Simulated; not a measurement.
Reactions of ClH5O2SSi2 (`O[SiH](O)S[SiH2]Cl`).

Gas-phase electronic energies from the program, PBE0-D4/def2-TZVP geometries. CBS: MP2 limit from def2 TZ/QZ plus the TZ coupled-cluster correction, frozen cores. This one scheme is used for every species. Functionals use def2-TZVPP. For Ge outer-core shells are correlated without core-valence functions, which leaves a few kJ/mol of doubt a bond. Scalar relativity is left out up to krypton. Each species was taken in one conformer, which may not be the lowest.

```
                                                                        reaction  CCSD(T)/CBS(def2) (eV)
       `O[SiH](O)S[SiH2]Cl` + `CN[SiH2]O` → `CN([SiH2]O)[SiH2]Cl` + `O[SiH](O)S`                    0.03
                            `O[SiH](O)S[SiH2]Cl` + H₂ → `O[SiH2]S[SiH2]Cl` + H₂O                    0.92
   `O[SiH](O)S[SiH2]Cl` + `N[Si](F)(F)F` → `O[SiH](O)N[Si](F)(F)F` + `S[SiH2]Cl`                   -0.09
`O[SiH](O)S[SiH2]Cl` + `[OH][GeH2][OH]` → `[OH][GeH2][O][SiH](O)O` + `S[SiH2]Cl`                   -0.75
                         `O[SiH](O)S[SiH2]Cl` + NH₃ → `N[SiH](O)O` + `S[SiH2]Cl`                       ?
                                 `O[SiH](O)S[SiH2]Cl` → `O[SiH](O)S` + `[SiH]Cl`                    2.77
                         `O[SiH](O)S[SiH2]Cl` + H–F → `O[SiH](F)S[SiH2]Cl` + H₂O                       ?
                          `O[SiH](O)S[SiH2]Cl` + H₂O → `O[SiH2]S[SiH](O)O` + HCl                   -0.03
      `O[SiH](O)S[SiH2]Cl` + `[NH2][GeH3]` → `O[SiH](O)[NH][GeH3]` + `S[SiH2]Cl`                       ?
                     `O[SiH](O)S[SiH2]Cl` + CH₃NH₂ → `CN[SiH2]Cl` + `O[SiH](O)S`                    0.03
```

**Question.** Fill in the missing values. (Estimate.)

**Answer.** The program gave: `O[SiH](O)S[SiH2]Cl` + NH₃ → `N[SiH](O)O` + `S[SiH2]Cl`: +0.05 eV; `O[SiH](O)S[SiH2]Cl` + H–F → `O[SiH](F)S[SiH2]Cl` + H₂O: -0.42 eV; `O[SiH](O)S[SiH2]Cl` + `[NH2][GeH3]` → `O[SiH](O)[NH][GeH3]` + `S[SiH2]Cl`: -0.11 eV.

Largest T1 diagnostic: 0.013, for `[SiH]Cl`.

Wall times of runs on species here (2 to 14 atoms): PBE0-D4/def2-TZVPP single point (23 runs), 0.05 to 15 s each on 2 threads, plus one NVIDIA H100 GPU for 6 of the runs; PBE0-D4/def2-TZVP vibrational analysis (17 runs), 0.15 s to 4.2 min each on 2 threads, plus one NVIDIA H100 GPU for 2 of the runs. They ran on various AMD EPYC and Arm Neoverse processors (where recorded). Some hosts and some GPUs were shared, and the program was a development build.
